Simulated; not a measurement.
A set of 12 reactions (group exchange), with CCSD(T)/CBS values in kJ/mol:

| reaction | ΔE |
| --- | --- |
| `CCSC=S` + `C[SiH3]` → `[SiH3]CC=S` + `CCS` | 21.7 |
| `[SiH3]C([SiH3])(Cl)Cl` + `BOC=C` → `BOC(=C)[SiH3]` + `[SiH3]C(Cl)Cl` | 7.3 |
| `B[SiH](Cl)O[SiH3]` + `[SnH4]` → `B[SiH](Cl)[SnH3]` + `O[SiH3]` | 80.9 |
| `CCCCCCCC#N` + `C=C` → `C=CCCCCCC` + `CC#N` | -8.1 |
| `[CH3][AlH][S][GeH3]` + `C=NC` → `C=N[CH2][GeH3]` + `[CH3][AlH][SH]` | 65.6 |
| `[CH3][AlH][GeH2][CH3]` + `[SiH3]Cl` → `[CH3][GeH2][SiH2]Cl` + `[CH3][AlH2]` | 9.9 |
| `O/C=C/[SiH2][SiH3]` + BH₃ → `B[SiH2]/C=C/O` + SiH₄ | 23.0 |
| `C[SiH2][SiH](F)[SiH3]` + `C=C[SiH3]` → `C=C([SiH3])[SiH3]` + `C[SiH2][SiH2]F` | -5.0 |
| `N[SiH2]C(F)[TeH]` + `O=C(O)O` → `O=C(O)[TeH]` + `N[SiH2]C(O)F` | 47.4 |
| `C#C/N=C\C` + `[Cl][GaH][Cl]` → `C#[C][Ga]([Cl])[Cl]` + `CC=N` | -76.1 |
| `FC1=NCS1` + CH₄ → `CC1=NCS1` + H–F | -42.0 |
| `BB[SiH3]` + `F/C=C\CF` → `B/C=C/CF` + `FB[SiH3]` | -231.9 |

Computed with an electronic-structure code on PBE0-D4/def2-TZVP structures; ΔE is electronic, products minus reactants. CBS: MP2 limit from def2 TZ/QZ plus the TZ coupled-cluster correction, frozen cores. This one scheme is used for every species. Double bonds are as drawn, so ΔE can hold a change between cis and trans. DFT in def2-TZVPP. B3LYP here is the variant with VWN-RPA as its local correlation; programs differ in this. def2 core potentials past Kr. For Ga, Ge, Sn, Te outer-core shells are correlated without core-valence functions, which leaves a few kJ/mol of doubt a bond. Scalar relativity is left out up to krypton. Each species was taken in one conformer, which may not be the lowest.

Give the mean, mean absolute and largest difference (level minus CCSD(T)/CBS, kJ/mol) for: ωB97X-V, ωB97M-V, B2PLYP, PBE, r2SCAN, PBE0, B3LYP, SCS-MP2/def2-TZVPP, CCSD/def2-TZVPP, CCSD(T)/def2-TZVPP, MP2/def2-QZVPP, HF/CBS(def2), MP2/CBS(def2), CCSD/CBS(def2). (Best estimate.)

The calculation gave: 
| level | mean | mean absolute | largest |
| --- | --- | --- | --- |
| ωB97X-V | 4.4 | 6.6 | 19.7 |
| ωB97M-V | 1.6 | 5.1 | 17.1 |
| B2PLYP | 2.8 | 5.1 | 15.4 |
| PBE | 1.7 | 17.1 | -36.3 |
| r2SCAN | 3.5 | 11.4 | 27.1 |
| PBE0 | 2.7 | 10.4 | 26.7 |
| B3LYP | 5.5 | 9.2 | 23.9 |
| SCS-MP2/def2-TZVPP | 0.0 | 4.6 | 17.6 |
| CCSD/def2-TZVPP | 2.0 | 4.8 | 22.1 |
| CCSD(T)/def2-TZVPP | 0.2 | 2.5 | 7.9 |
| MP2/def2-QZVPP | -3.3 | 5.2 | -14.6 |
| HF/CBS(def2) | 14.3 | 20.2 | 95.8 |
| MP2/CBS(def2) | -3.5 | 6.0 | -14.0 |
| CCSD/CBS(def2) | 1.8 | 3.2 | 14.2 |

The largest T1 diagnostic in the set is 0.016, for `[SiH3]CC=S` (customary mark 0.02).

CCSD(T)/CBS is a level of theory with its own doubt, and the functionals carry their triple-zeta basis error, so these figures describe this set and don't rank the functionals.

Wall times of runs on species here (2 to 24 atoms): PBE0-D4/def2-TZVPP single point (48 runs), 0.15 to 16 s each on 2 to 5 threads, plus one NVIDIA H100 GPU for 3 of the runs; wB97X-V/def2-TZVPP single point (48 runs), 0.4 to 19 s each on 2 to 5 threads, plus one NVIDIA H100 GPU for 3 of the runs; wB97M-V/def2-TZVPP single point (48 runs), 0.55 to 23 s each on 2 to 5 threads, plus one NVIDIA H100 GPU for 3 of the runs; PBE0-D4/def2-TZVP relaxation (48 runs), 0.76 s to 3 min each on 2 to 5 threads, plus one NVIDIA H100 GPU for 4 of the runs; MP2/def2-QZVPP single point (37 runs), 3.6 to 34 s each on 2 to 5 threads, plus one NVIDIA H100 GPU for 4 of the runs; PBE0-D4/def2-TZVP vibrational analysis (33 runs), 1.2 s to 3.3 min each on 2 to 4 threads. They ran on various AMD EPYC, Arm Neoverse and Intel Xeon processors (where recorded). Some hosts and some GPUs were shared, and the program was a development build.
